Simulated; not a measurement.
Input (RPA@PBE/cc-pVQZ):

Input:
```yaml
crystal:
  periodic: [false, false, false]
  atoms:
    - {symbol: O, position_ang: [-1.07062083, 0.45294967, 0.28778807]}
    - {symbol: C, position_ang: [-0.11330540, -0.51406056, -0.06751914]}
    - {symbol: O, position_ang: [1.17599322, 0.02511925, -0.22499623]}
    - {symbol: H, position_ang: [-1.11990315, 1.10353250, -0.42323741]}
    - {symbol: H, position_ang: [-0.34489975, -0.98475515, -1.02619164]}
    - {symbol: H, position_ang: [-0.14958005, -1.25867342, 0.73152913]}
    - {symbol: H, position_ang: [1.45123623, 0.39970806, 0.62068013]}
basis:
  gaussian:
    orbitals: cc-pVQZ
hamiltonian:
  xc: pbe
magnetization: {spin_polarized: false}
correlation: {method: rpa, electrons: outside_noble_gas}
```

Output:

```
Functional definition: PBE
integrals: 0.88 GiB planned
1698 factors; integrals over basis functions are off by at most 7.2e-4 eV
mean field: 1.79 GiB planned
mean field evaluation 1: about -5184.8979 eV, gradient 6.8e1 eV
mean field evaluation 2: about -5184.8985 eV, gradient 6.8e1 eV
mean field evaluation 4: about -5192.6191 eV, gradient 1.1e1 eV
mean field evaluation 8: about -5192.8279 eV, gradient 1.7e-1 eV
mean field evaluation 16: about -5192.8279 eV, gradient 1.5e-6 eV
mean field -5192.82794891 eV, -190.8329072971 hartree, gradient 1.7e-6 eV, S^2 0.000000; 0 other end points of the search recorded, 0 dependent functions left out
3 core orbitals not correlated
reference -5169.28889645 eV, -189.9678630745 hartree; 10, 10 occupied and 272, 272 virtual orbitals, 1698 factors
Total energy: -5199.85256091 eV, -191.0910570269 hartree
```
